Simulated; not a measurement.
Values are calculated unless marked as measured or tabulated.
Initial-state core-level shifts of the protactinium ion Pa+ when its valence configuration changes from [Rn] 5f2 7s2. Code: a radial shooting solver on a logarithmic mesh with Libxc functionals. Model: Dirac Kohn-Sham, PBE, spin-unpolarised, spherical densities, finite nucleus; open shells fill j = l - 1/2 first; Fermi nuclear charge, rms radius 5.6995 fm. Shifts are changes of the shell-averaged eigenvalues in eV (positive: less bound); the change of the density at the nucleus, which sets a Mossbauer isomer shift, is in e/bohr^3, on a base of 5.723e+06.

valence               2s       4p       6s      6p  density at nucleus
7s2 7p2          -15.415  -15.936  -10.942  -9.065              +409.9
5f3 7s1           +5.173   +5.383   +3.911  +3.216              -275.5
5f1 6d1 7s2       -4.603   -4.891   -2.846  -2.184              +120.8
5f1.5 6d0.5 7s2   -2.234   -2.374   -1.408  -1.084               +58.5
5f1 7s2 7p1       -7.315   -7.565   -5.388  -4.494              +187.8
5f2.5 7s1.5       +2.773   +2.884   +2.060  +1.688              -148.1
5f1.5 6d1.5 7s1   -0.650   -0.822   +0.117  +0.287              -145.1
5f2 6d1 7s1       +1.482   +1.450   +1.461  +1.318              -193.4
5f3 6d1           +6.225   +6.405   +5.057  +4.276              -429.7

Run times: 10 timed runs behind this took 0.17 to 0.21 s of wall time each (median 0.2 s), on one thread (processor not recorded).
